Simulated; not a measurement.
A barrier at the coupled-cluster level

Start structure (GaH3Cl2O, singlet), relaxed at PBE0-D4/def2-TZVP:

```xyz
7
angstrom
Ga -0.3406 0.6654 -0.2330
O 1.4049 0.7265 -0.5030
Cl -1.6225 -0.3031 -1.6265
Cl -1.1511 1.7063 1.4165
H 0.3709 -1.4183 1.1812
H -0.3352 -1.6474 1.0698
H 1.6735 0.2706 -1.3050
```

The step: GaHCl₂O ([OH][Ga]([Cl])[Cl]) + H₂ → GaHCl₂ ([Cl][GaH][Cl]) + H₂O (still joined by a long Ga–O bond); bonds formed: Ga1–H6, O2–H5; bonds broken: H5–H6; bonds weakened to dative contacts: Ga1–O2. Program: an electronic-structure code. Basis: def2-TZVPP and def2-QZVPP. Cores are frozen in the correlated methods. Filled d shells of the heavier atoms are correlated. The def2 sets are not built for correlating such inner shells, so the correlated values are less sure here. Extrapolation: Hartree–Fock as exp(−7.88 √X), correlation as X^−2.97. Energies below are by CCSD(T) at an estimated basis limit (MP2 extrapolated from triple and quadruple zeta, plus CCSD(T) − MP2 in triple zeta).

What are the electronic barrier and the energy of the step, from the start structure to the end structure? (An estimate is asked for; the value comes from the calculation.)

The calculation gives: Barrier 1.077 eV; step energy -0.412 eV (downhill); reverse barrier, their difference, 1.490 eV. Barrier and step energy count from the start structure, the reverse barrier from the end structure.

The saddle point: One imaginary mode of 1282i cm⁻¹.
```csv
pair,start (Å),saddle (Å),end (Å)
Ga1–H6,2.65,1.81,1.55
O2–H5,2.92,1.32,0.96
Ga1–O2,1.77,1.91,2.12
H5–H6,0.75,1.00,2.91
```

Zero-point energy (harmonic, PBE0-D4): ZPE is 0.778 eV at the start and 0.823 eV at the saddle, so the barrier goes from 1.077 to 1.122 eV.

The T1 diagnostic stays at or below 0.012.

Labels in which every atom is bracketed show which atoms are joined, not bond orders.

For scale, one of the runs: CCSD(T)/def2-TZVPP, 205 basis functions, launched by `dft run in.yaml --threads 4 --pin off --events-out ev --progress --plain --max-ram 9574MiB`. The run took 86 s on 4 CPU threads of an Arm Neoverse V2 (shared host), with 2.6 GiB of host memory at its peak.
